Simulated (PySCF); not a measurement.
PySCF 2.14 output of an unrestricted BP86 calculation on a single atom or ion in cc-pVDZ-X2C, with scalar relativity by spin-free X2C-1e:

```
SCF conv_tol = 1e-09
number electrons alpha = 47  beta = 43
    A. D. Becke.,  Phys. Rev. A 38, 3098 (1988)
    J. P. Perdew.,  Phys. Rev. B 33, 8822 (1986)
cycle= 1 E= -28773.529663843  delta_E= -0.0133  |g|= 0.0444  |ddm|= 0.258
cycle= 2 E= -28773.5297613711  delta_E= -9.75e-05  |g|= 0.0171  |ddm|= 0.0534
cycle= 3 E= -28773.5297890056  delta_E= -2.76e-05  |g|= 0.00607  |ddm|= 0.0262
cycle= 4 E= -28773.5297963975  delta_E= -7.39e-06  |g|= 0.000171  |ddm|= 0.0099
cycle= 5 E= -28773.5297964073  delta_E= -9.8e-09  |g|= 3.14e-05  |ddm|= 0.000374
cycle= 6 E= -28773.5297964076  delta_E= -3.24e-10  |g|= 3.37e-06  |ddm|= 4.87e-05
converged SCF energy = -28773.5297964076  <S^2> = 6.0009276  2S+1 = 5.000371
```

The run itself started from symmetry-adapted Hartree-Fock orbitals and held the occupation by maximum overlap, on a logarithmic radial grid, so the iterations belong to that start.

Task: Which element, charge and spin multiplicity is this?

Result: Np(3+) (neptunium, charge +3), multiplicity 5; the state was [Rn] 5f4, one real determinant.

⟨L²⟩ = 34.00 against 42 for a pure I term, so this real determinant mixes terms. Spin-orbit coupling, absent here, splits the open shell strongly.
